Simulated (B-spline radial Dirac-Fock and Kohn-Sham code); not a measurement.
f′ and f″ of Ds, 5.4147 keV to 70.82 keV

Level of theory: the dispersion relation over Dirac-Hartree-Slater subshell photoionisation cross sections, with the Kissel-Pratt high-energy constant (isolated atom, no bound-bound lines or fine structure); a radial B-spline solver. The forward scattering factor is f₀ + f′ + i f″.

Input of the calculation (task.json; shells as n, l, electrons):

```json
{"items": [{
  "Z": 110,
  "q": 0,
  "cfg": [[1, 0, 2], [2, 0, 2], [2, 1, 6], [3, 0, 2], [3, 1, 6], [3, 2, 10], [4, 0, 2], [4, 1, 6], [4, 2, 10], [4, 3, 14], [5, 0, 2], [5, 1, 6], [5, 2, 10], [5, 3, 14], [6, 0, 2], [6, 1, 6], [6, 2, 9], [7, 0, 1]],
  "A": 282,
  "rrms": 6.0522,
  "do": "dispersion",
  "hv": [550.5, 669.3, 855.0, 861.4, 924.7, 1000.0, 1253.6, 1319.0, 1486.9, 2000.0, 2162.0, 2984.4, 3377.0, 3865.0, 4000.0, 4510.9, 5414.7, 5532.0, 6000.0, 6403.9, 6930.3, 7727.0, 8047.8, 9251.7, 10200.0, 10310.0, 10960.0, 12000.0, 14370.0, 15000.0, 17479.3, 22162.9, 24209.8, 30000.0, 36640.0, 40000.0, 47210.0, 49730.0, 53160.0, 56900.0, 59010.0, 63750.0, 66210.0, 70820.0]
}]}
```

Run with: `python xray2_run.py task.json out`

Edges near this range: L1 36919.2 eV, L2 36007.1 eV, L3 26136.9 eV, M1 9867.8 eV, M2 9409.1 eV, M3 7027.6 eV, M4 6290.0 eV, M5 5872.1 eV.

| hν (eV) | λ (Å) | f′ (e) | f″ (e) |
| --- | --- | --- | --- |
| 5414.7 | 2.290 | -23.085 | 12.558 |
| 5532 | 2.241 | -24.326 | 12.191 |
| 6000 | 2.066 | -30.339 | 23.194 |
| 6403.9 | 1.936 | -26.240 | 29.383 |
| 6930.3 | 1.789 | -19.597 | 25.937 |
| 7727 | 1.605 | -12.181 | 25.683 |
| 8047.8 | 1.541 | -10.690 | 24.104 |
| 9251.7 | 1.340 | -8.418 | 19.314 |
| 10200 | 1.216 | -6.880 | 18.288 |
| 10310 | 1.203 | -6.673 | 17.999 |
| 10960 | 1.131 | -5.869 | 16.411 |
| 12000 | 1.033 | -5.192 | 14.374 |
| 14370 | 0.8628 | -4.668 | 10.959 |
| 15000 | 0.8266 | -4.668 | 10.261 |
| 17479.3 | 0.7093 | -4.940 | 8.122 |
| 22162.9 | 0.5594 | -6.188 | 5.671 |
| 24209.8 | 0.5121 | -7.339 | 4.959 |
| 30000 | 0.4133 | -5.853 | 7.843 |
| 36640 | 0.3384 | -7.191 | 8.266 |
| 40000 | 0.3100 | -4.249 | 8.350 |
| 47210 | 0.2626 | -2.707 | 6.533 |
| 49730 | 0.2493 | -2.475 | 6.043 |
| 53160 | 0.2332 | -2.265 | 5.465 |
| 56900 | 0.2179 | ? | ? |
| 59010 | 0.2101 | -2.071 | 4.664 |
| 63750 | 0.1945 | -1.999 | 4.145 |
| 66210 | 0.1873 | -1.981 | 3.911 |
| 70820 | 0.1751 | -1.969 | 3.525 |

Q: What are f′ and f″ at 56900 eV?

A: f′ = -2.123 and f″ = 4.930 electrons. By the optical theorem f″ corresponds to a photoabsorption cross section 2 rₑ λ f″ = 6050 b.
